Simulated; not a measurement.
Harmonic frequencies (cm⁻¹) at PBE0-D4/def2-TZVP from the program: 45, 97, 122, 226, 269, 330, 337, 490, 684, 712, 810, 828, 935, 1086, 1141, 1202, 1394, 1533, 1725, 1872, 2981, 3040, 3149, 3254.

Each molecule was computed in one conformer, which needn't be the lowest.

**Question.** Which molecule is it?
A. `C=[N][Al]1[O][C]1=C`
B. `N[SiH](F)[SiH2]O`
C. `[BH2][GeH2][BH]N`
D. `C=[C](N)[AlH2]`

**Answer.** A.

Wall-clock times of runs on species here: PBE0-D4/def2-TZVP vibrational analysis (4 runs), 80 s to 2.6 min each. They ran on 2 to 4 threads of Arm Neoverse V1 or Intel Xeon 6975P-C (where recorded). Some shared hosts; development build.
